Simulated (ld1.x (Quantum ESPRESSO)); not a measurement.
**Am (Z = 95) PAW: all-electron and pseudo phase curves**

| Item | Value |
| --- | --- |
| Element | americium (Am) |
| Generator | ld1.x (Quantum ESPRESSO) 7.5 |
| Type | PAW |
| Functional | PBE |
| Relativity | scalar-relativistic |
| Frozen core | [Xe] 4f14 5d10 5f7 |
| Valence charge | 10 |
| Reference configuration | 6s2 6p6 6d0 7s2 7p0 |
| Partial waves | 6s (bound): rcut 2.15, rcutus 2.85 bohr; 7s (bound): rcut 2.15, rcutus 2.85 bohr; 6p (bound): rcut 2.60, rcutus 3.05 bohr; 7p (bound, empty): rcut 2.60, rcutus 3.05 bohr; 6d (bound, empty): rcut 2.95, rcutus 3.80 bohr; 6d channel at 0.35 Ry: rcut 2.95, rcutus 3.80 bohr |
| Local potential | all-electron potential smoothed inside 2.80 bohr (lloc = -1) |
| Core correction | Bessel-smoothed model core inside 1.70 bohr |
| Augmentation charge | PSQ, inside the norm-conserving radii |

The phase is arctan(r·u′/u) with u = r·R(r), unwrapped; energies in Ry, scanned from -6 to 5 Ry. A pole is an energy at which the radial function vanishes at the test radius. The pseudo phase is shifted by a multiple of π to meet the all-electron one at the reference energy, and phase errors are pseudo minus all-electron; the curves can meet again beyond the range given. Levels narrower than the energy grid can be missing from the lists of poles.

```
channel  radius (bohr)  reference energy (Ry)  poles, all-electron             poles, pseudo  unbroken range about the reference energy with phases within 0.05 rad  phase error 1 Ry above the reference energy (rad)
      s           4.12                  -0.28           0.41, 4.04                0.41, 4.25                                                              below 1.7                                             +0.001
      p           4.12                  -0.07          -1.66, 1.34  -1.66, -0.21, 0.82, 4.33                                                            -0.2 to 0.1                                             -0.150
      d           4.12                  -0.09           0.22, 2.89          0.11, 0.22, 3.88                                                              below 0.1                                             -3.113
```

The ghost test of this file was not conclusive. Its overlap operator is not positive definite in a basis up to 400 Ry (lowest eigenvalue s -0.06, p -6.19), so the file is unfit for use: the generalised eigenproblem breaks down once the basis is large enough, and its test numbers describe a broken file.

Phases in the p channel:

| E (Ry) | all-electron | pseudo |
| --- | --- | --- |
| -6.00 | 1.469 | 4.610 |
| -5.74 | 1.466 | 4.608 |
| -5.48 | 1.464 | 4.605 |
| -5.22 | 1.461 | 4.603 |
| -4.96 | 1.458 | 4.599 |
| -4.70 | 1.454 | 4.596 |
| -4.44 | 1.451 | 4.592 |
| -4.18 | 1.447 | 4.588 |
| -3.92 | 1.442 | 4.584 |
| -3.66 | 1.437 | 4.579 |
| -3.40 | 1.431 | 4.573 |
| -3.14 | 1.425 | 4.567 |
| -2.88 | 1.417 | 4.559 |
| -2.62 | 1.408 | 4.550 |
| -2.36 | 1.396 | 4.539 |
| -2.10 | 1.379 | 4.522 |
| -1.84 | 1.338 | 4.482 |
| -1.58 | -1.724 | 1.420 |
| -1.32 | -1.784 | 1.362 |
| -1.06 | -1.822 | 1.327 |
| -0.80 | -1.870 | 1.283 |
| -0.54 | -1.948 | 1.214 |
| -0.28 | -2.103 | 1.106 |
| -0.02 | -2.535 | -2.541 |
| 0.24 | -3.694 | -3.887 |
| 0.50 | -4.333 | -4.488 |
| 0.76 | -4.540 | -4.681 |
| 1.02 | -4.639 | -4.799 |
| 1.28 | -4.701 | -4.921 |
| 1.54 | -4.748 | -5.135 |
| 1.80 | -4.792 | -5.835 |
| 2.06 | -4.839 | -7.116 |
| 2.32 | -4.901 | -7.505 |
| 2.58 | -5.002 | -7.642 |
| 2.84 | -5.233 | -7.712 |
| 3.10 | -6.076 | -7.755 |
| 3.36 | -7.228 | -7.786 |
| 3.62 | -7.548 | -7.809 |
| 3.88 | -7.667 | -7.828 |
| 4.14 | -7.730 | -7.844 |
| 4.40 | -7.771 | -7.858 |
| 4.66 | -7.800 | -7.871 |
| 4.92 | -7.822 | -7.883 |

Timing: the calculation behind this needed 1.9 s (wall time) on one thread (processor not recorded).
